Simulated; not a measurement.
All-electron atom: Pd45+ in 1s1 (the NIST ground configuration). Method: non-relativistic Kohn-Sham, PBE, spin-polarised, spherical densities, point nucleus; open shells are filled with parallel spins first (spin-orbit coupling, left out, can overturn this in heavy ions); relativity is left out, which matters for an element this heavy; computed with a radial shooting solver on a logarithmic mesh with Libxc functionals.

Radial electron density D(r) = 4 pi r^2 rho(r):

r (bohr),D(r) (e/bohr)
0.001088,0.4176
0.00117,0.4786
0.001267,0.5567
0.001362,0.6373
0.001475,0.7401
0.001585,0.8462
0.001717,0.9810
0.001845,1.120
0.001999,1.295
0.002148,1.476
0.002327,1.703
0.002501,1.936
0.002709,2.229
0.002911,2.526
0.003129,2.860
0.003389,3.277
0.003642,3.697
0.003946,4.219
0.00424,4.742
0.004593,5.387
0.004936,6.028
0.005348,6.811
0.005747,7.581
0.006225,8.513
0.00669,9.420
0.007247,10.50
0.007788,11.54
0.00837,12.63
0.009067,13.90
0.009744,15.08
0.01056,16.43
0.01134,17.64
0.01229,18.98
0.01321,20.14
0.01431,21.36
0.01537,22.36
0.01665,23.32
0.0179,24.02
0.01923,24.53
0.02083,24.84
0.02239,24.86
0.02426,24.58
0.02607,24.03
0.02824,23.09
0.03035,21.96
0.03287,20.43
0.03533,18.83
0.03827,16.85
0.04113,14.97
0.04455,12.82
0.04788,10.91
0.05145,9.068
0.05574,7.178
0.0599,5.656
0.06489,4.198
0.06973,3.107
0.07554,2.139
0.08118,1.472
0.08794,0.9288
0.0945,0.5872
0.1024,0.3346
0.11,0.1916
0.1192,0.09699
0.1281,0.04951

D(r) has 1 maximum, at r = 0.0217 bohr.

Run time: the calculation behind this took 0.03 s on one thread (processor not recorded).
